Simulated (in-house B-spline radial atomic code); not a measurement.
TDHF excitations of neutral radon

Method: TDHF. Computed with a B-spline radial code for spherical atoms: linear response of the closed shell [Xe] 4f14 5d10 6s2 6p6 with bare exchange (time-dependent Hartree-Fock); scalar-relativistic (spin-free one-electron X2C), finite nucleus, no spin-orbit coupling, no double excitations, S, P, D and F terms only; shells from n = 4 respond. Only terms of natural parity with L up to 3 were computed.

Spin-orbit coupling is strong here, so these LS terms don't match observed levels.

Command:
```bash
python run_td.py task.json out
```
Settings (radii: box in bohr, nucleus in fm):
```
Z                        86
electrons                86
configuration            [Xe] 4f14 5d10 6s2 6p6
hamiltonian              x2c
method                   hf
box_radius               75
rms_radius               5.6915
intervals                76
```

Time taken, with all properties: 11 s on 1 thread of Arm Neoverse N1, on a shared host.

The lowest states, in the order of their Tamm-Dancoff energies; the method's threshold (minus the highest occupied level) is 11.639 eV. Labels give the largest channel, * marks a mixed state, and oscillator strengths are full-response dipole values. Energies in eV:

| state | full response | Tamm-Dancoff | oscillator strength |
| --- | --- | --- | --- |
| 6p → 7s 3P | 7.691 | 7.735 | - |
| 6p → 7s 1P | 8.157 | 8.166 | 0.507 |
| 6p → 7p 3S | 8.967 | 8.993 | - |
| 6p → 7p 3D | 9.296 | 9.311 | - |
| 6p → 6d 3P | 9.362 | 9.398 | - |
| 6p → 7p 1D | 9.400 | 9.404 | - |
| 6p → 6d 3F | 9.454 | 9.539 | - |
| 6p → 7p 1S | 9.585 | 9.615 | - |
| 6p → 6d 1F | 9.824 | 9.834 | - |
| 6p → 6d 1P | 10.037 | 10.059 | 0.326 |
| 6p → 8s 3P | 10.081 | 10.084 | - |
| 6p → 8s 1P | 10.162 | 10.169 | 0.276 |
| 6p → 8p 3S | 10.414 | 10.420 | - |
| 6p → 8p 3D | 10.501 | 10.505 | - |
| 6p → 7d 3P | 10.522 | 10.529 | - |
| 6p → 8p 1D | 10.532 | 10.533 | - |
| 6p → 7d 3F | 10.547 | 10.565 | - |
| 6p → 8p 1S | ? | ? | - |
| 6p → 7d 1F | 10.652 | 10.656 | - |
| 6p → 7d 1P | ? | ? | ? |
| 6p → 5f 3D | 10.774 | 10.774 | - |
| 6p → 5f 1D | 10.777 | 10.777 | - |

(1) Where does 6p → 8p 1S lie?

(2) Where does 6p → 7d 1P lie?

(3) How large is the singlet-triplet splitting of 6p → 7s (P terms) in Tamm-Dancoff?

(4) What polarisabilities and dispersion coefficient does the method give?

Answers

(1) At 10.600 eV in full response, 10.611 eV in Tamm-Dancoff.

(2) At 10.755 eV in full response, 10.767 eV in Tamm-Dancoff, oscillator strength 0.162.

(3) 0.431 eV, from the unrounded values.

(4) Dipole 32.79 bohr³, quadrupole 265.2 bohr⁵, C6 400.8 hartree·bohr⁶ for two such species. Recommended dipole value: 35 ± 2 bohr³ (Schwerdtfeger and Nagle, table of static dipole polarizabilities (2023 update)), which includes relativity and correlation.
